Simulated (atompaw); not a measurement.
**Before and after: PAW (atompaw) potential for radium (Ra)**

Ra, PAW, made with atompaw 4.2.0.5 (PBEsol, scalar-relativistic). Core [Xe] 4f14 5d10, reference 6s2 6p6 6d0 7s1 7p0 (charge +1). Waves: 6s (bound); 7s (bound); 6p (bound); 7p (bound, empty); 6d (bound, empty); 6d channel at 0.1 Ry. Local part: bessel scheme, radius 2.15 bohr. Core correction: smooth core density matched at 2.75 bohr. Augmentation charge: sinc compensation charge, radius 2.90 bohr; PAW radius 3.00 bohr; waves and projectors: bloechl.

Change: reference 6s2 6p6 6d0 7s0 7p0.

Cutoffs: the cutoffs (Ry, on a coarse ladder) from which the occupation-weighted sum of valence levels, in a spherical-Bessel basis at the reference potential, stays within 10 and 1 mRy of its value at 400 Ry; they do not see the model core or the augmentation charge, which bear on the density cutoff.

**Question.** What does the change do?

**Answer.** Both files are so soft that the ladder of cutoffs tells neither apart; neither file shows a bound ghost.

```csv
quantity,base,changed
"cutoff, loose",10 Ry,10 Ry
"cutoff, tight",12 Ry,12 Ry
bound ghosts,none,none
s: phases at 3.02 bohr within 0.05 rad from the reference energy up to (Ry; the scan ends near 5),3.0,2.6
p: phases at 3.02 bohr within 0.05 rad from the reference energy up to (Ry; the scan ends near 5),to the end of the scan,4.6
d: phases at 3.02 bohr within 0.05 rad from the reference energy up to (Ry; the scan ends near 5),0.4,0.4
lowest overlap eigenvalue by channel,"s 0.39, p 0.57, d 0.00","s 0.39, p 0.57, d 0.02"
```

 The cutoffs see the waves, projectors and local potential, not the compensation charge or the core.

Timing: of two timed runs behind this, the shorter needed 9.4 s of wall time and the longer 12 s, on one thread (processor not recorded).
